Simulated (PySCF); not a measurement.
Positional isomers: styrene silyl+mercapto. All species are isolated molecules in the gas phase. One relaxed conformer stands for each flexible species; it need not be the lowest. Strings in code marks are SMILES.

Computed with PBE-D3(BJ)/def2-TZVP // B3LYP-D3(BJ)/def2-SVP run with PySCF. All candidates: neutral, multiplicity 1. Delta-SCF ions had no search for a lower state. Excitations are Tamm–Dancoff values on a coarser integration grid. The basis has no diffuse functions, so Rydberg states are missing or too high.

```
Quantity                                   Value
--------------------------------------  --------
HOMO                                    -5.51 eV
T1 excitation (TDA)                      3.25 eV
vertical ionisation energy (Delta-SCF)   8.01 eV
```

Task: Name which member has these values.
A) `C=C(S)c1ccccc1[SiH3]` (C–C–S–H torsion 8°, S–C–C–C torsion 60°)
B) `C=C([SiH3])c1ccc(S)cc1` (Si–C–C–C torsion -148°, C–C–S–H torsion -2°)
C) `C=Cc1ccc(S)c([SiH3])c1` (C–C–C–C torsion 0°, C–C–S–H torsion -24°)
D) `C=C(S)c1cccc([SiH3])c1` (C–C–S–H torsion 11°, S–C–C–C torsion 39°)

Result: A, `C=C(S)c1ccccc1[SiH3]` (C–C–S–H torsion 8°, S–C–C–C torsion 60°). The others give `C=C(S)c1cccc([SiH3])c1` (C–C–S–H torsion 11°, S–C–C–C torsion 39°): -5.45 eV, 3.01 eV, 7.93 eV; `C=C([SiH3])c1ccc(S)cc1` (Si–C–C–C torsion -148°, C–C–S–H torsion -2°): -5.32 eV, 2.89 eV, 7.61 eV; `C=Cc1ccc(S)c([SiH3])c1` (C–C–C–C torsion 0°, C–C–S–H torsion -24°): -5.36 eV, 2.76 eV, 7.61 eV
